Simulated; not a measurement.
Worked example: AlClF2 + C2H5AlCl → AlF2 + C2H5AlCl2

Species: AlClF2 `[F][Al]([F])[Cl]`, singlet; C2H5AlCl `C[CH2][Al][Cl]`, doublet; AlF2 `[F][Al][F]`, doublet; C2H5AlCl2 (ethylaluminum dichloride) `C[CH2][Al]([Cl])[Cl]`, singlet. A radical takes Cl: the energy is the difference in strength between two Al–Cl bonds in different surroundings.

Shapes, held fixed at every level: PBE0-D4/def2-TZVP. Flexible molecules stand in one conformer, not always the lowest. Programs: an electronic-structure code. Electronic energies: no zero-point or thermal term.

At CCSD(T)/CBS estimate; 1 Eh = 2625.50 kJ/mol:

```
  species   energy (Eh)
   AlClF2   -901.607113
 C2H5AlCl   -780.937885
     AlF2   -441.707558
C2H5AlCl2  -1240.841626
```

Problem. Work out ΔE of the reaction at this level.

Solution. 
1. Products less reactants: (-441.707558) + (-1240.841626) − [(-901.607113) + (-780.937885)] = -0.004186 Eh = -11.0 kJ/mol.

Other levels give -15.8 (MP2/def2-TZVPP) to -5.5 kJ/mol (CCSD(T)/def2-SVP). No measured value is set beside it here. Open shells run unrestricted unless RO is named. The CBS estimate extrapolates MP2 from def2-TZVPP and def2-QZVPP and adds CCSD(T) − MP2 in the triple-zeta set, cores frozen.

Timing: 23 of the runs behind this (inputs of 3 to 10 atoms) took 0.45 s to 3.2 min of wall time each (median 4.7 s), on 2 to 4 threads of various AMD EPYC, Arm Neoverse and Intel Xeon processors (where recorded), plus one NVIDIA H100 GPU for one of the runs. Some hosts and some GPUs were shared, and the program was a development build.
